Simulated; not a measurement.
Q: The mean radii <r> (bohr) of the occupied orbitals of an atom or ion are listed with their occupations. Calculated with a radial shooting solver on a logarithmic mesh with Libxc functionals: Dirac Kohn-Sham, PBE, spin-unpolarised, spherical densities, point nucleus.

| orbital | occ. | <r> |
|---|---|---|
| 1s1/2 | 2 | 0.01177 |
| 2s1/2 | 2 | 0.04853 |
| 2p1/2 | 2 | 0.03875 |
| 2p3/2 | 4 | 0.05031 |
| 3s1/2 | 2 | 0.1271 |
| 3p1/2 | 2 | 0.1188 |
| 3p3/2 | 4 | 0.1395 |
| 3d3/2 | 4 | 0.1196 |
| 3d5/2 | 6 | 0.1255 |
| 4s1/2 | 2 | 0.2741 |
| 4p1/2 | 2 | 0.2712 |
| 4p3/2 | 4 | 0.3103 |
| 4d3/2 | 4 | 0.3037 |
| 4d5/2 | 6 | 0.3148 |
| 4f5/2 | 6 | 0.2971 |
| 4f7/2 | 8 | 0.3024 |
| 5s1/2 | 2 | 0.5559 |
| 5p1/2 | 2 | 0.5725 |
| 5p3/2 | 4 | 0.6547 |
| 5d3/2 | 4 | 0.7142 |
| 5d5/2 | 6 | 0.7423 |
| 6s1/2 | 2 | 1.230 |
| 6p1/2 | 2 | 1.374 |
| 6p3/2 | 4 | 1.668 |
| 5f5/2 | 5.57143 | 1.066 |
| 5f7/2 | 7.42857 | 1.111 |
| 7s1/2 | 1 | 3.452 |

Name the element and its charge. Open shells, if any, are shared by 2j + 1.

A: Z = 101, mendelevium, charge +1: Md+ in [Rn] 5f13 7s1. The 1s radius gives Z: for a bare nucleus <r> = (2 gamma + 1)/(2Z) with gamma = sqrt(1 - (Z/c)^2), 0.01164 bohr for Z = 101, and screening makes it slightly larger (0.01177 here). The occupations add up to 100, and the charge is Z minus that.

The run behind this took 0.23 s on one thread (processor not recorded).
